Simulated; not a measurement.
Reactions of BH7NPSi (`NPB[SiH3]`).

Computed with an electronic-structure code on PBE0-D4/def2-TZVP structures; ΔE is electronic, products minus reactants. CBS: MP2 limit from def2 TZ/QZ plus the TZ coupled-cluster correction, frozen cores. Functionals use def2-TZVPP. Elements past krypton have def2 core potentials. For In, Te outer-core shells are correlated without core-valence functions, which leaves a few kJ/mol of doubt a bond. Scalar relativity is left out up to krypton. Each species was taken in one conformer, which may not be the lowest.

```
                                                                    reaction  ωB97X-V (kJ/mol)  PBE-D4 (kJ/mol)  ωB97M-V (kJ/mol)
                     `NPB[SiH3]` + `C[SiH](O)F` → `C[SiH](F)PN` + `OB[SiH3]`                 1                4                 4
                `NPB[SiH3]` + `O[CH2][Zn][F]` → `OCB[SiH3]` + `N[PH][Zn][F]`               -28              -14               -28
            `NPB[SiH3]` + `C=[C](O)[AlH2]` → `C=C(O)B[SiH3]` + `N[PH][AlH2]`               -14              -11               -12
           `NPB[SiH3]` + `FC([SiH3])[TeH]` → `NP[TeH]` + `FC([SiH3])B[SiH3]`               -57              -61               -64
`NPB[SiH3]` + `[SiH3][AlH][S][SiH3]` → `NPS[SiH3]` + `[SiH3][BH][AlH][SiH3]`               149              150               152
    `NPB[SiH3]` + `[AlH2][CH2][InH2]` → `[SiH3]B[CH2][InH2]` + `N[PH][AlH2]`               -28              -33               -33
```

(1) Give the CCSD(T)/CBS values in the same order. (An estimate is asked.)

Largest T1 diagnostic: 0.017, for `NPB[SiH3]`.

## Answers

(1) The program gave: 12, -23, -12, -51, 155, -36 kJ/mol.

Wall-clock times of runs on species here (7 to 13 atoms): PBE-D4/def2-TZVPP single point (18 runs), 1.4 to 4 s each; wB97X-V/def2-TZVPP single point (18 runs), 4.4 to 13 s each; PBE0-D4/def2-TZVP relaxation (18 runs), 11 s to 2.1 min each; PBE0-D4/def2-TZVP vibrational analysis (14 runs), 55 s to 4.7 min each. They ran on 2 to 4 threads of various AMD EPYC, Arm Neoverse and Intel Xeon processors (where recorded). Some hosts were shared, so the times are rough. The program was a development build.
